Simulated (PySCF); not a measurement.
**Stretching CmSi**

Set-up: Cm ANO-RCC-VDZP, Si ANO-RCC-VDZP; spin-free X2C with a Gaussian nucleus (PySCF 2.14). Energies in eV from Cm (5f7 6d1 7s2) + Si in their ground configurations at the same level. State: 2S+1 = 11, about 7.0 electrons in the 5f shell (Mulliken).

All columns are M06-L. A positive dipole means Cm(−)Si(+).

| R (Å) | E (eV) | μ (D) | Mulliken charge on Cm (basis-dependent) | HOMO (eV) | LUMO (eV) | Mayer bond order | ⟨S²⟩ |
| --- | --- | --- | --- | --- | --- | --- | --- |
| 2.356 | -1.899 | -2.43 | 0.23 | -3.81 | -3.71 | 2.05 | 30.02 |
| 2.465 | -2.427 | -2.69 | 0.23 | -3.83 | -3.52 | 1.96 | 30.02 |
| 2.575 | -2.734 | -2.91 | 0.24 | -3.85 | -3.38 | 1.87 | 30.01 |
| 2.657 | -2.858 | -3.06 | 0.24 | -3.88 | -3.30 | 1.81 | 30.01 |
| 2.739 | -2.912 | -3.19 | 0.25 | -3.91 | -3.26 | 1.74 | 30.01 |
| 2.821 | -2.913 | -3.32 | 0.25 | -3.94 | -3.32 | 1.68 | 30.01 |
| 2.931 | -2.855 | -3.48 | 0.26 | -3.99 | -3.47 | 1.59 | 30.01 |
| 3.068 | -2.718 | -3.70 | 0.26 | -4.04 | -3.65 | 1.49 | 30.01 |
| 3.232 | -2.500 | -3.98 | 0.28 | -4.10 | -3.83 | 1.37 | 30.01 |
| 3.451 | -2.176 | -4.44 | 0.29 | -4.09 | -4.03 | 1.25 | 30.01 |

A fit through these points gives, at Re = 2.782 Å, μ = -3.26 D and dμ/dR = -1.52 D/Å; the reduced mass is 25.13 u.

**Question.** How strong is the fundamental in the double-harmonic approximation, I = 42.26·(dμ/dR)²/μred km/mol?

**Answer.** I = 42.26·(-1.52)²/25.13 = 3.89 km/mol at M06-L.

Spin–orbit coupling is left out, which matters for elements this heavy, above all for dissociation energies. The state is the lowest single determinant that the PBE0 search found; with open d or f shells the true ground state can be another one.
